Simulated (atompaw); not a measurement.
Building the PAW (atompaw) potential for Ge (Z = 32) (LDA (PW92), scalar-relativistic).

The input file (atompaw 4.2.0.5):

```
Ge 32
LDA-PW scalarrelativistic loggrid 1500 logderivrange -4 5 226
4 4 3 0 0 0
4 1 0.5
0 0 0
c
c
c
v
c
c
v
c
1
1.85 1.40 1.60 1.65
y
-1.45
n
y
3.45
n
custom rrkj gramschmidtortho besselshape
2 0 ultrasoft
1.35
1.35
1.85
1.85
PWSCFOUT
UPFDX 0.0125d0 UPFXMIN -7.d0 UPFZMESH 32.d0
END
```

Command:

```bash
atompaw < Ge.input > Ge.log
```

Resulting log (summary file):

```
[... start of the log left out ...]
   4  1      5.0000000E-01 -1.1518365E+00

 Total energy
   Total                    :    -4190.74035245035157
   Valence                  :     -156.79929205937077

 PAW parameters:
       lmax =            1
         rc =    1.8537812945206433
        irc =         1053
   rc_shape =    1.4038999662987448
    rc_vloc =    1.6064562000644875
    rc_core =    1.6615057991121418
   Vloc: Non norm-conserving form with l= 2;e=   0.0000E+00
   Projector type: RRKJ pseudization + Gram-Schmidt ortho.
   Bessel compensation charge shape zeroed at   1.4039E+00

 Number of basis functions     4
 No.   n  nodes  l      Energy         Cp coeff         Occ
  1    4    3    0   -0.1819678E+01  0.1000000E+01  0.2000000E+01
  2  999    4    0   -0.1450000E+01  0.8037418E+00  0.0000000E+00
  3    4    2    1   -0.1151837E+01  0.1000000E+01  0.5000000E+00
  4  999    3    1    0.3450000E+01  0.1667069E-02  0.0000000E+00

 Eigenvalues of overlap operator (in the basis of projectors):
    1       -1.47016247E-01
    2        2.44708614E-01
    3        2.38227976E+00
    4        2.90803681E+02

The overlap operator has at least one negative eigenvalue!
It might be not positive definite...
Program is stopping.
This probably means that your projectors are too similar
or that your PAW basis is incomplete.
Advice: try to change your input parameters (f.i. : reference energies).
```

The run stopped because the overlap operator built from these waves and projectors is not positive definite.

The run took about 5.7 s on one core of a shared server CPU.
